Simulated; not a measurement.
Input:

Input:
```yaml
crystal:
  periodic: [false, false, false]
  atoms:
    - {symbol: Ce, position_ang: [-0.05320464, 0.07495996, 0.17766313]}
    - {symbol: F, position_ang: [-1.42133946, -1.20810389, -0.39973548]}
    - {symbol: F, position_ang: [0.08259549, 1.54784235, -1.11214718]}
    - {symbol: F, position_ang: [1.68161829, -0.82281373, 0.36694250]}
basis:
  gaussian:
    orbitals: def2-TZVP
hamiltonian:
  xc: {name: PBE}
total_charge: 1
output: {forces: true}
```

Question: Which total energy does the run end on?

Answer: -774.37568 Eh (PBE/def2-TZVP). The basis has 186 functions.
